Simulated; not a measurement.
Values are calculated unless marked as measured or tabulated.
The mean radii <r> (bohr) of the occupied orbitals of an atom or ion are listed with their occupations. Code: a radial shooting solver on a logarithmic mesh with Libxc functionals. Model: Dirac Kohn-Sham, LB94 model potential, spin-unpolarised, spherical densities, finite nucleus; Fermi nuclear charge, rms radius of each element as measured or else 0.836 A^(1/3) + 0.57 fm.

orbital  occ.      <r>
1s1/2       2  0.01343
2s1/2       2  0.05553
2p1/2       2  0.04483
2p3/2       4  0.05521
3s1/2       2   0.1446
3p1/2       2   0.1356
3p3/2       4   0.1542
3d3/2       4   0.1329
3d5/2       6   0.1384
4s1/2       2   0.3145
4p1/2       2   0.3123
4p3/2       4   0.3490
4d3/2       4   0.3449
4d5/2       6   0.3558
4f5/2       6   0.3428
4f7/2       8   0.3482
5s1/2       2   0.6464
5p1/2       2   0.6692
5p3/2       4   0.7447
5d3/2       4   0.8151
5d5/2       6   0.8385
6s1/2       2    1.253

Name the element and its charge. Open shells, if any, fill j = l - 1/2 first.

Answer. Z = 93, neptunium, charge +13: Np13+ in [Hg]. The 1s radius gives Z: for a bare nucleus <r> = (2 gamma + 1)/(2Z) with gamma = sqrt(1 - (Z/c)^2), 0.01327 bohr for Z = 93, and screening makes it slightly larger (0.01343 here). The occupations add up to 80, and the charge is Z minus that.

The run behind this took 0.32 s of wall time on one thread (processor not recorded).
